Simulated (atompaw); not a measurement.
## Logarithmic derivatives: At (Z = 85), PAW (atompaw)

```json
{
  "Element": "astatine (At)",
  "Generator": "atompaw 4.2.0.5",
  "Type": "PAW",
  "Functional": "PBE",
  "Relativity": "scalar-relativistic",
  "Frozen core": "[Xe] 4f14",
  "Valence charge": "17",
  "Reference configuration": "5d10 6s2 6p3.5 (charge +1.5)",
  "Partial waves": "6s (bound): rc 1.70 bohr; 6s channel at 0.25 Ry: rc 2.50 bohr; 6p (bound): rc 2.50 bohr; 6p channel at -1 Ry: rc 2.50 bohr; 5d (bound): rc 1.75 bohr; 5d channel at -0.45 Ry: rc 2.50 bohr",
  "Local potential": "bessel scheme, radius 2.10 bohr",
  "Core correction": "smooth core density matched at 1.25 bohr",
  "Augmentation charge": "sinc compensation charge, radius 2.15 bohr; PAW radius 2.50 bohr; waves and projectors: custom rrkj gramschmidtortho"
}
```

The phase is arctan(r·u′/u) with u = r·R(r), unwrapped; energies in Ry, scanned from -6 to 5 Ry. A pole is an energy at which the radial function vanishes at the test radius. The pseudo phase is shifted by a multiple of π to meet the all-electron one at the reference energy, and phase errors are pseudo minus all-electron; the curves can meet again beyond the range given. Levels narrower than the energy grid can be missing from the lists of poles.

```csv
channel,radius (bohr),reference energy (Ry),"poles, all-electron","poles, pseudo",unbroken range about the reference energy with phases within 0.05 rad,phase error 1 Ry above the reference energy (rad)
s,2.50,-2.39,-1.40,"-1.40, 4.38",below 2.2,-0.000
p,2.50,-1.37,0.54,0.53,below 3.1,-0.000
d,2.50,-3.93,"-3.86, 3.51","-3.86, 3.59",the whole range,-0.000
```

Phases in the d channel:

```tsv
E (Ry)	all-electron	pseudo
-6.00	1.382	1.382
-5.76	1.376	1.376
-5.52	1.369	1.369
-5.28	1.361	1.360
-5.04	1.350	1.349
-4.80	1.335	1.335
-4.56	1.313	1.312
-4.32	1.266	1.265
-4.08	0.999	0.998
-3.84	-1.598	-1.598
-3.60	-1.725	-1.726
-3.36	-1.765	-1.765
-3.12	-1.789	-1.790
-2.88	-1.810	-1.810
-2.64	-1.829	-1.829
-2.40	-1.849	-1.850
-2.16	-1.872	-1.872
-1.92	-1.898	-1.898
-1.68	-1.929	-1.929
-1.44	-1.967	-1.967
-1.20	-2.015	-2.015
-0.96	-2.079	-2.079
-0.72	-2.167	-2.167
-0.48	-2.296	-2.296
-0.24	-2.492	-2.492
0.00	-2.799	-2.799
0.24	-3.227	-3.227
0.48	-3.664	-3.664
0.72	-3.987	-3.987
0.96	-4.195	-4.195
1.20	-4.331	-4.330
1.44	-4.423	-4.423
1.68	-4.490	-4.489
1.92	-4.541	-4.539
2.16	-4.580	-4.579
2.40	-4.613	-4.611
2.64	-4.640	-4.637
2.88	-4.663	-4.660
3.12	-4.684	-4.680
3.36	-4.702	-4.697
3.60	-4.719	-4.713
3.84	-4.735	-4.728
4.08	-4.750	-4.742
4.32	-4.765	-4.755
4.56	-4.780	-4.768
4.80	-4.795	-4.781
```

Cost: the atompaw run behind this took 26 s of wall time on one thread (processor not recorded).
